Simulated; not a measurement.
`[CH3][AlH][GeH3]` and `[CH3][AlH][GeH2][CH3]` differ in one atom or group.

PBE0-D4/def2-TZVP geometries, multiplicity 1. Each molecule was computed in one conformer, which needn't be the lowest.

Scalar relativity is left out up to krypton.

```tsv
property	`[CH3][AlH][GeH3]`
HOMO–LUMO gap (PBE/def2-TZVPP) / eV	3.85
LUMO energy (B3LYP/def2-TZVPP) / eV	-1.88
LUMO energy (PBE0/def2-TZVPP) / eV	-1.68
size of the dipole moment (B3LYP/def2-TZVPP) / D	1.30
LUMO energy (PBE/def2-TZVPP) / eV	-2.43
size of the dipole moment (ωB97M-V/def2-TZVPP) / D	1.33
```

Question: What does the change do to each property? (An estimate is asked.)

Answer: Computed: 
```json
{"property": "HOMO–LUMO gap (PBE/def2-TZVPP) / eV", "`[CH3][AlH][GeH2][CH3]`": "3.67", "shift": "-0.18"}
{"property": "LUMO energy (B3LYP/def2-TZVPP) / eV", "`[CH3][AlH][GeH2][CH3]`": "-1.77", "shift": "0.11"}
{"property": "LUMO energy (PBE0/def2-TZVPP) / eV", "`[CH3][AlH][GeH2][CH3]`": "-1.57", "shift": "0.11"}
{"property": "size of the dipole moment (B3LYP/def2-TZVPP) / D", "`[CH3][AlH][GeH2][CH3]`": "1.33", "shift": "0.03"}
{"property": "LUMO energy (PBE/def2-TZVPP) / eV", "`[CH3][AlH][GeH2][CH3]`": "-2.32", "shift": "0.11"}
{"property": "size of the dipole moment (ωB97M-V/def2-TZVPP) / D", "`[CH3][AlH][GeH2][CH3]`": "1.33", "shift": "0.00"}
```

With PBE0 the HOMO rises by 0.29 eV and the LUMO rises by 0.11 eV, so the gap narrows by about 0.18 eV. PBE moves the HOMO by 0.29 eV and ωB97M-V by 0.30 eV. Dipoles are sizes alone; their direction can turn.

B3LYP here is the variant with VWN-RPA as its local correlation; programs differ in this.

Positive LUMOs are unbound, so they and the gaps depend on the basis.

Wall times of runs on species here (10 to 13 atoms): PBE0-D4/def2-TZVPP single point (2 runs), 2.8 to 3.9 s each on 2 to 4 threads; B97M-V/def2-TZVPP single point, 8 s on 2 threads; wB97M-V/def2-TZVPP single point (2 runs), 8.5 to 15 s each on 2 to 4 threads; PBE0-D4/def2-TZVP relaxation (2 runs), 15 to 29 s each on 2 to 4 threads; PBE0-D4/def2-TZVP vibrational analysis, 2 min on 2 threads. The processor was Arm Neoverse V1 (where recorded). Some hosts were shared, and the program was a development build.
